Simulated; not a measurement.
Reaction (redistribution): `[CH3][Cd][OH]` + `C[CH](C)[AlH][OH]` → `[CH3][Cd][CH](C)C` + `[OH][AlH][OH]`

Isolated molecules relaxed with PBE0-D4/def2-TZVP; ΔE leaves out vibrations. CCSD(T)/CBS is the MP2 limit (def2-TZVPP, def2-QZVPP) plus CCSD(T) − MP2 in def2-TZVPP, frozen cores. This one scheme is used for every species. DFT in def2-TZVPP. Elements past krypton have def2 core potentials. For Cd outer-core shells are correlated without core-valence functions, which leaves a few kJ/mol of doubt a bond. One conformer a species, not always the lowest.

Problem. Is it downhill or uphill in electronic energy at CCSD(T)/CBS, and by how much? (Best estimate.)

Solution. The program gave: Downhill: ΔE = -100.3 kJ/mol.

Problem. What do these levels give: PBE0-D4, r2SCANh-D4, BHLYP-D4, BHLYP, SCS-MP2/def2-TZVPP, HF/CBS(def2)? (Best estimate.)

Solution. Computed: PBE0-D4 -95.8, r2SCANh-D4 -99.6, BHLYP-D4 -101.9, BHLYP -101.2, SCS-MP2/def2-TZVPP -109.7, HF/CBS(def2) -96.8 kJ/mol.

Largest T1 diagnostic among the species: 0.014.

At CCSD(T), def2-SVP lies −3.0 kJ/mol from the extrapolated value and def2-TZVPP −6.5 kJ/mol. From BLYP to BHLYP (50 % exact exchange), in def2-TZVPP and without D4, ΔE moves by −7.0 kJ/mol. In def2-TZVPP, CCSD(T) changes the Hartree–Fock value by −7.3 kJ/mol (the triples alone add −0.8 kJ/mol) and MP2 changes it by −15.0 kJ/mol.

Wall times of runs on species here (6 to 15 atoms): PBE0-D4/def2-TZVPP single point (4 runs), 0.45 to 3 s each on 2 to 4 threads, plus one NVIDIA H100 GPU for one of the runs; PBE0-D4/def2-TZVP vibrational analysis (4 runs), 11 s to 3.1 min each on 2 to 4 threads, plus one NVIDIA H100 GPU for one of the runs. They ran on various AMD EPYC, Arm Neoverse and Intel Xeon processors. The hosts and some GPUs were shared, and the program was a development build.
